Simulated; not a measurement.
Species: methyl (Z)-3-fluoroprop-2-enoate, C$_{4}$H$_{5}$FO$_{2}$ (charge 0, singlet). 
Geometry from a B3LYP-D3(BJ)/def2-TZVP optimisation:
```xyz
12

C     -2.2777    -0.3477    -0.4841
O     -0.8545    -0.1627    -0.4673
C     -0.3126     0.0437     0.7441
O     -0.9522     0.0770     1.7690
C      1.1498     0.2288     0.7162
C      1.9767     0.2180    -0.3228
F      1.6079     0.0278    -1.5875
H     -2.5372    -0.4989    -1.5278
H     -2.7811     0.5323    -0.0855
H     -2.5561    -1.2162     0.1117
H      1.5933     0.3954     1.6873
H      3.0458     0.3658    -0.2322
```
Charge 0, spin multiplicity 1.

Parts of the frozen-core correlation energy in STO-3G (hartree). Frozen orbitals: 7; correlated occupied orbitals by spin: 20 and 20; virtual: 13 and 13. Spin-orbit coupling is left out. Non-relativistic. The restricted reference is unstable.

| term | value |
|---|---|
| reference (HF) | -398.19825 |
| MP2 opposite-spin | ? |
| MP2 same-spin | ? |
| CCSD correlation | ? |
| (T) | -0.01151 |
| T1 diagnostic | 0.012 |
| largest doubles amplitude | 0.144 |

Question: Complete the blanks.

Answer: 
- MP2 opposite-spin, value: -0.27299
- MP2 same-spin, value: -0.06091
- CCSD correlation, value: -0.40318
